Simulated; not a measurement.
Values are calculated unless marked as measured or tabulated.
Species: La. Configuration: [Xe] 5d(up 2, down 1) (spins set by hand, not the high-spin state). Level of theory: scalar-relativistic Kohn-Sham, r2SCAN, spin-polarised, spherical densities, finite nucleus; meta-GGA in the generalised Kohn-Sham scheme; Fermi nuclear charge, rms radius 4.855 fm (a radial shooting solver on a logarithmic mesh with Libxc functionals).

X-ray form factor f0, the Fourier transform of the density (f0(0) = 57):

sin(theta)/lambda (1/angstrom),f0 (electrons)
0.05,55.543
0.1,52.365
0.15,48.763
0.2,45.226
0.25,41.979
0.3,39.107
0.4,34.381
0.5,30.551
0.6,27.252
0.8,22.016
1,18.533
1.25,15.709
1.5,13.463
2,9.521

The run behind this took 0.29 s on one thread (processor not recorded).
